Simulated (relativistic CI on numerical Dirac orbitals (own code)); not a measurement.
## Level scheme of Sg⁶⁰⁺

Computed by Dirac-Coulomb-Breit CI, KLI orbitals optimised for each configuration, model QED (radiative potential, 1s self-energy scaled to tabulated hydrogen-like ionisation energies), unscaled Slater integrals (own radial code, finite nucleus).

CI space (outside the closed core [Ar] 3d10): 4s2 4p6 4d10, 4s2 4p6 4d9 4f, 4s2 4p5 4d10 4f, 4s 4p6 4d10 4f, 4s2 4p6 4d9 5s, 4s2 4p6 4d9 5p, 4s2 4p6 4d9 5d, 4s2 4p5 4d10 5s, 4p6 4d10 4f2, 4p6 4d9 4f3, 4p5 4d10 4f3, 4p6 4d9 4f2 5s, 4p6 4d9 4f2 5p, 4p6 4d9 4f2 5d. Double excitations out of closed p, d and f shells are left out; levels of such configurations are missing from the list, as are those of other unlisted configurations, and high levels can miss mixing partners. These lack a partner that the ground configuration has and come out too high: 4s2 4p5 4d10 5s.

```csv
No.,Configuration,Term,J,E (eV),%,Landé g
1,4s2 4p6 4d10,1S,0,0.00,100,
2,4s2 4p6 4d9 4f,3P°,0,346.80,100,
3,4s2 4p6 4d9 4f,3P°,1,353.10,68,1.169
4,4s2 4p6 4d9 4f,3H°,5,358.45,54,1.017
5,4s2 4p6 4d9 4f,3D°,2,360.27,53,1.056
6,4s2 4p6 4d9 4f,3F°,3,364.85,55,1.042
7,4s2 4p6 4d9 4f,3G°,4,365.76,50,1.018
8,4s2 4p6 4d9 4f,3H°,6,390.05,100,1.157
9,4s2 4p6 4d9 4f,1D°,2,392.01,51,1.119
10,4s2 4p6 4d9 4f,3F°,4,398.81,66,1.151
11,4s2 4p6 4d9 4f,3G°,5,401.71,82,1.154
12,4s2 4p6 4d9 4f,3D°,3,402.88,48,1.129
13,4s2 4p6 4d9 4f,3D°,1,419.05,54,0.857
14,4s2 4p6 4d9 4f,3H°,4,469.64,83,0.826
15,4s2 4p6 4d9 4f,3F°,2,473.55,51,0.860
16,4s2 4p6 4d9 4f,3G°,3,482.19,69,0.825
17,4s2 4p6 4d9 4f,3P°,2,501.79,46,1.259
18,4s2 4p6 4d9 4f,3H°,5,507.08,45,1.032
19,4s2 4p6 4d9 4f,3F°,3,512.16,41,1.130
20,4s2 4p6 4d9 4f,3G°,4,513.93,47,1.065
21,4s2 4p6 4d9 4f,1P°,1,523.32,82,0.946
22,4s2 4p5 4d10 4f,3D,1,798.06,100,0.490
23,4s2 4p5 4d10 4f,3G,4,805.71,55,1.026
24,4s2 4p5 4d10 4f,3D,2,807.08,56,0.942
25,4s2 4p5 4d10 4f,3F,3,811.22,51,0.990
26,4s2 4p5 4d10 4f,3G,5,837.01,100,1.190
27,4s2 4p5 4d10 4f,1F,3,842.63,44,1.130
28,4s2 4p5 4d10 4f,3F,4,848.08,71,1.169
29,4s2 4p5 4d10 4f,1D,2,849.66,63,0.985
30,4s2 4p6 4d9 5s,3D,3,1099.22,100,1.324
```

Energies count from the lowest computed level; ° marks odd parity.

The mean weight of the leading LS term, summed over parents, in these 30 levels is 66 %, and that of the leading jj configuration (from the same eigenvectors) 98 %, so jj coupling describes them better and the LS labels are nominal.

At this charge energies of transitions that change n are usually good to better than 1 %, and those within a shell (Δn = 0) to a few per cent.

LS names give the leading component of a level, which can be under half, so a name can repeat, a term be missing and a line seem to break the LS rules.

Run time: the run behind this took 3.2 s (wall time) on one thread of Arm Neoverse N1. The host was shared with other jobs.
